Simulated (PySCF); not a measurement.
The PySCF input:
```python
from pyscf import gto, scf

mol = gto.Mole()
mol.atom = '''
    Si    1.66704058   -0.21564473    0.06340929
    N     0.00000000    0.00000000    0.00000000
    Si   -1.66704058    0.21564473   -0.06340929
    H     2.07133989   -1.10699091   -1.03241083
    H     2.31973004    1.09264605   -0.08201896
    H     2.01821156   -0.81474582    1.35821990
    H    -2.29077909   -0.60334976    0.98491125
    H    -2.14890177   -0.20387251   -1.38650896
    H    -1.96960063    1.63631295    0.15780760
'''
mol.basis = '6-31g'
mol.spin = 1
mol.verbose = 3
mol.build()

mf = scf.UHF(mol)
mf.kernel()
mo_i, mo_e, stable_i, stable_e = mf.stability(internal=True, external=True, return_status=True, nroots=6, tol=1e-6)
print('internally stable:', stable_i, ' externally stable:', stable_e)
if not stable_i:
    umf = mf.copy()
    umf.scf_summary = {}
    umf.kernel(umf.make_rdm1(mo_i, mf.mo_occ))
```

Question: Estimate the dipole moment that HF/6-31G run with PySCF returns for this input.

Answer: 0.27 D

Question: Estimate the <S^2> that HF/6-31G returns for this input.

Answer: 0.760

Question: Give the number of basis functions at the level HF/6-31G.

Answer: 47

Question: Estimate the Mulliken (on the basis functions themselves) charges in atom order that HF/6-31G returns for this input.

Answer: Si1 1.13, N2 -1.06, Si3 1.13, H4 -0.19, H5 -0.21, H6 -0.20, H7 -0.21, H8 -0.19, H9 -0.20

Question: Estimate the nuclear repulsion energy that HF/6-31G returns for this input.

Answer: 144.6238 Eh

These values belong to the first state on which the SCF converged. The stability analysis finds it internally unstable, but following the instability leaves the energy at -635.60758 Eh and <S^2> at 0.760.
